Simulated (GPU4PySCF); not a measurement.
Si(Ph)(OMe)3 (C₉H₁₄O₃Si), SMILES CO[Si](OC)(OC)c1ccccc1.

The structure is a stationary point at PBE-D3(BJ)/def2-TZVP. The isomer is the one that the SMILES or the coordinates give; other isomers of the formula were not compared. One conformer was computed; it need not be the lowest.

These are GPU4PySCF with PBE-D3(BJ)/def2-TZVP values and carry that method's errors.

Frequencies are harmonic and unscaled.

Question: List the normal modes with their intensities. (Estimate from the structure and the level; the computed values follow.)

Answer: 
```csv
mode,ν (cm⁻¹),IR (km/mol),moving atoms (share of kinetic energy)
1,15,0.0,"C 71 %, H 20 %, O 8 %"
2,41,0.1,H 96 %
3,45,0.0,"C 67 %, H 24 %"
4,62,0.3,"H 64 %, C 33 %"
5,66,0.0,H 97 %
6,66,0.3,"H 67 %, C 29 %"
7,72,2.9,"C 61 %, H 31 %"
8,84,0.1,"C 62 %, H 22 %, O 14 %"
9,105,2.3,"O 62 %, C 23 %, H 15 %"
10,124,2.1,"C 61 %, H 26 %"
11,165,14.6,"O 46 %, C 35 %, H 18 %"
12,175,8.2,"C 65 %, H 20 %, O 14 %"
13,251,2.2,"O 71 %, C 18 %, H 10 %"
14,266,1.2,"C 59 %, O 28 %, H 11 %"
15,286,8.6,"C 44 %, O 41 %, H 13 %"
16,338,7.6,"C 40 %, O 38 %, Si 14 %, H 9 %"
17,373,8.6,"O 55 %, C 18 %, Si 16 %, H 11 %"
18,384,0.0,"C 71 %, H 29 %"
19,469,74.6,"O 42 %, Si 36 %, C 16 %"
20,478,22.5,"C 64 %, H 18 %, O 15 %"
21,613,0.2,"C 92 %, H 8 %"
22,647,19.8,"C 58 %, O 31 %"
23,689,39.8,"H 55 %, C 45 %"
24,730,26.3,"C 54 %, H 45 %"
25,741,106.4,"C 43 %, Si 34 %, O 15 %"
26,808,70.3,"Si 49 %, O 24 %, C 20 %"
27,817,136.7,"Si 49 %, O 30 %, C 14 %"
28,839,0.3,"H 79 %, C 21 %"
29,900,0.0,"H 72 %, C 28 %"
30,928,0.1,"H 73 %, C 27 %"
31,946,0.0,"H 80 %, C 20 %"
32,992,1.0,"C 92 %, H 8 %"
33,1028,1.0,"C 65 %, H 35 %"
34,1069,2.2,"H 58 %, C 41 %"
35,1074,450.0,"O 47 %, C 36 %, H 13 %"
36,1078,272.0,"O 49 %, C 36 %, H 11 %"
37,1099,6.0,"O 45 %, C 36 %, H 18 %"
38,1117,81.1,"C 69 %, H 26 %"
39,1139,0.3,"H 77 %, C 18 %"
40,1140,0.0,"H 77 %, C 18 %"
41,1143,0.2,"H 77 %, C 18 %"
42,1149,0.2,H 93 %
43,1164,57.0,"H 66 %, C 19 %, O 14 %"
44,1167,98.0,"H 64 %, C 20 %, O 15 %"
45,1171,13.5,"H 63 %, C 20 %, O 16 %"
46,1175,0.1,"H 82 %, C 14 %"
47,1295,2.6,"H 61 %, C 39 %"
48,1335,0.1,"C 82 %, H 18 %"
49,1420,12.1,"C 58 %, H 42 %"
50,1429,0.2,"H 88 %, C 9 %"
51,1430,0.0,"H 88 %, C 9 %"
52,1432,0.0,"H 88 %, C 10 %"
53,1445,6.4,H 96 %
54,1447,9.9,H 96 %
55,1448,0.1,H 96 %
56,1449,3.9,H 96 %
57,1451,5.1,H 96 %
58,1454,2.4,H 96 %
59,1473,0.4,"C 57 %, H 43 %"
60,1569,0.1,"C 89 %, H 11 %"
61,1591,4.6,"C 90 %, H 10 %"
62,2932,109.1,H 97 %
63,2934,6.4,H 97 %
64,2940,74.7,H 98 %
65,2990,0.1,"H 90 %, C 10 %"
66,2990,66.9,"H 90 %, C 10 %"
67,2999,34.0,"H 90 %, C 10 %"
68,3035,21.5,"H 91 %, C 9 %"
69,3036,50.4,"H 91 %, C 9 %"
70,3036,19.2,"H 91 %, C 9 %"
71,3086,2.5,H 92 %
72,3096,0.1,H 92 %
73,3106,8.0,"H 92 %, C 8 %"
74,3115,20.5,"H 91 %, C 9 %"
75,3123,18.5,"H 91 %, C 9 %"
```
